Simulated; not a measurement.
An input meant for cyclo-(Cl2SnNH)3 (Sn₃N₃Cl₆H₃) (charge 0, singlet).

```yaml
crystal:
  periodic: [false, false, false]
  atoms:
    - {symbol: Sn, position_ang: [-1.934223, -0.490746, -0.511377]}
    - {symbol: Cl, position_ang: [-4.230292, -0.012972, -0.364678]}
    - {symbol: Cl, position_ang: [-1.731047, -2.426816, -1.856420]}
    - {symbol: N, position_ang: [-0.968190, 1.133421, -1.300901]}
    - {symbol: Sn, position_ang: [1.066089, 1.325343, -1.161251]}
    - {symbol: Cl, position_ang: [2.228118, -0.026480, -2.717253]}
    - {symbol: Cl, position_ang: [1.656757, 3.548727, -1.640103]}
    - {symbol: N, position_ang: [1.560797, 0.918492, 0.783669]}
    - {symbol: Sn, position_ang: [0.819923, -0.731177, 1.744137]}
    - {symbol: Cl, position_ang: [1.175286, -0.489974, 4.053925]}
    - {symbol: Cl, position_ang: [1.892433, -2.738631, 1.097798]}
    - {symbol: N, position_ang: [-1.195300, -0.746639, 1.381166]}
    - {symbol: H, position_ang: [-1.278403, 1.298592, -2.271855]}
    - {symbol: H, position_ang: [2.580032, 0.994268, 0.923231]}
    - {symbol: H, position_ang: [-1.641980, -1.555419, 1.839893]}
basis:
  gaussian: {orbitals: STO-3G, final_grid: {core_spheres: 5, valence_spheres: 4, degree: 11}}
total_charge: -2
hamiltonian: {xc: {name: B3LYP}, dispersion: d4}
accuracy: high
scf: {lower_state_search: off}
```

```sh
$ dft run in.yaml --threads 2 --pin off --events-out ev --progress --plain --max-ram 22528MiB --backend cpu
```

Shortened log:

```
Functional definition: B3LYP
  name "B3LYP"
  cite "Stephens, Devlin, Chabalowski & Frisch, J. Phys. Chem. 98, 11623 (1994) doi:10.1021/j100096a001"
  cite "Becke, Phys. Rev. A 38, 3098 (1988) doi:10.1103/PhysRevA.38.3098"
  cite "Lee, Yang & Parr, Phys. Rev. B 37, 785 (1988) doi:10.1103/PhysRevB.37.785"
  cite "Vosko, Wilk & Nusair, Can. J. Phys. 58, 1200 (1980) doi:10.1139/p80-159"
  parameter a0 = 0.2
  parameter ax = 0.72
  parameter ac = 0.81
  exchange = (1 - a0 - ax)*slater_x + ax*b88_x + a0*exact_x
  correlation = (1 - ac)*vwn_rpa_c + ac*lyp_c
these checks for a lower state are left out or cut short: stability, starts, cluster_reference, orbital_swaps, neighbouring_geometries, increment
3334 factors; integrals over basis functions are off by at most 5.2e-8 eV
mean field evaluation 1: about -565751.9117 eV, gradient 3.3e1 eV
mean field evaluation 2: about -565752.7358 eV, gradient 3.7e1 eV
mean field evaluation 4: about -565757.5911 eV, gradient 9.4e-1 eV
mean field evaluation 8: about -565757.6520 eV, gradient 3.3e-1 eV
mean field evaluation 16: about -565757.6526 eV, gradient 2.4e-4 eV
mean field -565757.65257184 eV, -20791.2102477049 hartree, gradient 2.8e-8 eV, S^2 0.000000; 0 other end points of the search recorded, 0 dependent functions left out
reference -565757.65258652 eV, -20791.2102482442 hartree; 139, 139 occupied and 14, 14 virtual orbitals, 3334 factors
Total energy: -565759.20885053 eV, -20791.2674398919 hartree
Checks for a lower state left out: stability, starts, cluster_reference, orbital_swaps, neighbouring_geometries, increment
```

What is wrong with this run?

The charge is far from what the species holds (-2 typed, 0 meant). The calculation finished and met its thresholds. The result belongs to that input, not to the species as meant. The highest occupied level of an anion often lies above zero with these methods, and sets without diffuse functions describe the outer electron poorly.

Run time: the calculation behind this (15 atoms in its input) needed 12 s of wall time on 2 threads of AMD EPYC 7R13. The host was shared, so the time is rough. The program was a development build.
